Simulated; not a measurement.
All-electron atom: Hg II in [Xe] 4f14 5d9.5 6s1 5f0.5 (fractional occupations, a model configuration).

All-electron calculation, scalar-relativistic Kohn-Sham, exchange-only PBE, spin-polarised, spherical densities, point nucleus; open shells are filled with parallel spins first (spin-orbit coupling, left out, can overturn this in heavy ions). Program: a radial shooting solver on a logarithmic mesh with Libxc functionals.

Energy parts (Ry):
total: -39234.2950
kinetic: 44067.0580
electron-nucleus: -97693.5078
Hartree: 15122.1020
exchange: -729.9472

Orbitals (lengths in bohr, moments of r in powers of bohr; r(max) is where P^2 peaks):
1s up: occ. 1; eigenvalue (Ry) -6115.319; r(max) 0.01022
1s down: occ. 1; eigenvalue (Ry) -6115.317; r(max) 0.01022
2s up: occ. 1; eigenvalue (Ry) -1084.622; r(max) 0.05913
2s down: occ. 1; eigenvalue (Ry) -1084.619; r(max) 0.05913
2p up: occ. 3; eigenvalue (Ry) -935.2569; r(max) 0.04906
2p down: occ. 3; eigenvalue (Ry) -935.2540; r(max) 0.04906
3s up: occ. 1; eigenvalue (Ry) -258.1083; r(max) 0.1667
3s down: occ. 1; eigenvalue (Ry) -258.1063; r(max) 0.1667
3p up: occ. 3; eigenvalue (Ry) -214.9665; r(max) 0.1664
3p down: occ. 3; eigenvalue (Ry) -214.9644; r(max) 0.1664
3d up: occ. 5; eigenvalue (Ry) -169.6318; r(max) 0.1355
3d down: occ. 5; eigenvalue (Ry) -169.6290; r(max) 0.1355
4s up: occ. 1; eigenvalue (Ry) -57.49097; r(max) 0.3756
4s down: occ. 1; eigenvalue (Ry) -57.48675; r(max) 0.3756
4p up: occ. 3; eigenvalue (Ry) -43.35090; r(max) 0.3958
4p down: occ. 3; eigenvalue (Ry) -43.34662; r(max) 0.3958
4d up: occ. 5; eigenvalue (Ry) -26.59148; r(max) 0.4027
4d down: occ. 5; eigenvalue (Ry) -26.58644; r(max) 0.4027
4f up: occ. 7; eigenvalue (Ry) -8.01115; r(max) 0.3665
4f down: occ. 7; eigenvalue (Ry) -8.00460; r(max) 0.3665
5s up: occ. 1; eigenvalue (Ry) -9.66221; r(max) 0.8272
5s down: occ. 1; eigenvalue (Ry) -9.63889; r(max) 0.8270
5p up: occ. 3; eigenvalue (Ry) -5.86092; r(max) 0.9279
5p down: occ. 3; eigenvalue (Ry) -5.82994; r(max) 0.9273
5d up: occ. 5; eigenvalue (Ry) -1.66889; r(max) 1.159
5d down: occ. 4.5; eigenvalue (Ry) -1.61257; r(max) 1.154
5f up: occ. 0.5; eigenvalue (Ry) -0.14643; r(max) 8.906
6s up: occ. 1; eigenvalue (Ry) -1.31325; r(max) 2.108
6s down: occ. 0; eigenvalue (Ry) -1.22480; r(max) 2.106
6p up: occ. 0; eigenvalue (Ry) -0.73519; r(max) 2.743
6p down: occ. 0; eigenvalue (Ry) -0.65596; r(max) 2.788
6d up: occ. 0; eigenvalue (Ry) -0.27994; r(max) 5.006
7s up: occ. 0; eigenvalue (Ry) -0.37545; r(max) 5.427

The highest occupied level is 5f up at -1.992 eV. The configuration is held as typed, so some empty levels lie below it. The density falls to 0.001 e/bohr^3 at r = 3.83 bohr. Summed over all electrons, <r^2> = 105.2 bohr^2, which gives a Langevin (diamagnetic) susceptibility term of -83.3 x 10^-6 cm^3/mol.

Timing: the calculation behind this took 0.51 s of wall time on one thread (processor not recorded).
